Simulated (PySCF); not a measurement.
Job file and geometry (Å, from GFN2-xTB) of an NMR shielding run on `C[Se][SiH2]CCN(C)C`, C$_{5}$H$_{15}$NSeSi, GIAO PBE0/pcSseg-1 NMR shielding, non-relativistic, gas phase in PySCF 2.14.0, density-fitted response routines; density fitting, a coarse starting grid and PySCF grid level 2 are the driver's defaults:

```
$ OMP_NUM_THREADS=1 python probes_run.py task.json out

{"job": {"kind": "nmr", "xc": "PBE0", "basis": "pcSseg-1"}, "charge": 0, "multiplicity": 1}
C      3.204066    -0.594661     1.191045
Se     1.656901     0.424312     1.835085
Si     1.066007     1.367412    -0.167664
C      0.562745     0.044572    -1.448901
C     -0.532331    -0.767453    -0.776906
N     -1.288460     0.156959     0.058074
C     -1.900828    -0.486868     1.202820
C     -2.275924     0.892549    -0.705865
H      3.882657     0.080364     0.677279
H      2.868099    -1.381235     0.520534
H      3.693708    -1.030718     2.057144
H      2.322456     1.963747    -0.667106
H      0.143074     2.450616     0.126232
H      0.199147     0.529100    -2.352575
H      1.396432    -0.588325    -1.748062
H     -0.071256    -1.506976    -0.117617
H     -1.170995    -1.304041    -1.496000
H     -2.424384     0.261938     1.795321
H     -1.123261    -0.931043     1.822802
H     -2.616528    -1.268861     0.911274
H     -3.086439     0.242367    -1.066904
H     -2.708757     1.670785    -0.078156
H     -1.800883     1.366672    -1.561775
```

Q: What does the program print?

A: 
```
coarse grid: 81848 points
cycle   1  E = -2944.3049561565  dE = -4.229e-01  |g| = 7.491e-01  |ddm| = 4.265e+00
cycle   2  E = -2944.3089836890  dE = -4.028e-03  |g| = 5.213e-01  |ddm| = 8.386e-01
cycle   3  E = -2944.3497082946  dE = -4.072e-02  |g| = 1.519e-01  |ddm| = 5.533e-01
cycle   4  E = -2944.3552132482  dE = -5.505e-03  |g| = 3.781e-02  |ddm| = 1.923e-01
cycle   5  E = -2944.3555257571  dE = -3.125e-04  |g| = 9.983e-03  |ddm| = 4.336e-02
cycle   6  E = -2944.3555452443  dE = -1.949e-05  |g| = 1.813e-03  |ddm| = 8.146e-03
cycle   7  E = -2944.3555458982  dE = -6.538e-07  |g| = 9.270e-04  |ddm| = 3.003e-03
final grid: 172616 points
cycle   8  E = -2944.3554721351  dE = -1.176e-08  |g| = 1.310e-03  |ddm| = 4.075e-03
cycle   9  E = -2944.3554716360  dE =  4.991e-07  |g| = 1.971e-03  |ddm| = 3.383e-03
cycle  10  E = -2944.3554725475  dE = -9.116e-07  |g| = 1.185e-04  |ddm| = 1.986e-03
cycle  11  E = -2944.3554725506  dE = -3.110e-09  |g| = 1.203e-05  |ddm| = 9.973e-05
cycle  12  E = -2944.3554725507  dE = -2.728e-11  |g| = 7.803e-06  |ddm| = 2.341e-05
converged SCF energy = -2944.3554725507

GIAO shielding tensors (ppm)
atom      isotropic    diamagn.    paramagn.     s11        s22        s33       span
  0 C      177.331     248.434     -71.103    165.135    173.707    193.151     28.016
  1 Se    2097.932    3003.831    -905.900   1849.391   1890.233   2554.171    704.780
  2 Si     385.535     879.019    -493.485    315.214    391.731    449.659    134.445
  3 C      170.908     255.721     -84.812    141.272    173.134    198.319     57.047
  4 C      134.878     250.521    -115.643    111.921    119.531    173.182     61.260
  5 N      207.473     324.175    -116.702    179.825    196.622    245.972     66.147
  6 C      138.057     246.735    -108.678    109.623    120.092    184.455     74.832
  7 C      143.502     247.290    -103.789    113.198    132.826    184.480     71.282
  8 H       29.849      28.899       0.951     23.650     26.934     38.964     15.315
  9 H       29.795      31.483      -1.688     22.350     29.000     38.037     15.688
 10 H       29.967      28.463       1.503     23.376     26.506     40.018     16.641
 11 H       26.896      29.463      -2.567     21.644     25.689     33.356     11.713
 12 H       26.923      30.403      -3.480     22.462     26.154     32.153      9.691
 13 H       30.376      32.618      -2.242     25.734     28.701     36.695     10.961
 14 H       30.500      32.602      -2.102     26.087     28.316     37.098     11.011
 15 H       28.995      34.310      -5.315     26.436     28.418     32.131      5.695
 16 H       29.650      32.628      -2.979     25.521     28.409     35.019      9.499
 17 H       29.607      30.985      -1.377     25.760     26.455     36.607     10.847
 18 H       28.461      31.563      -3.102     21.992     30.527     32.863     10.871
 19 H       29.648      30.019      -0.370     25.957     26.528     36.461     10.504
 20 H       29.955      29.629       0.325     26.154     26.782     36.928     10.774
 21 H       29.571      30.637      -1.066     25.096     26.975     36.643     11.547
 22 H       29.303      31.754      -2.450     24.314     28.454     35.141     10.826
```

Relativistic effects, spin–orbit coupling among them, are left out; they matter for Se and for the light atoms bonded to it.

Size and cost of the density-fitted run: 242 basis functions, 2.4 min wall time on 1 thread of an Arm Neoverse N1, shared host; peak memory 1.1 GiB.
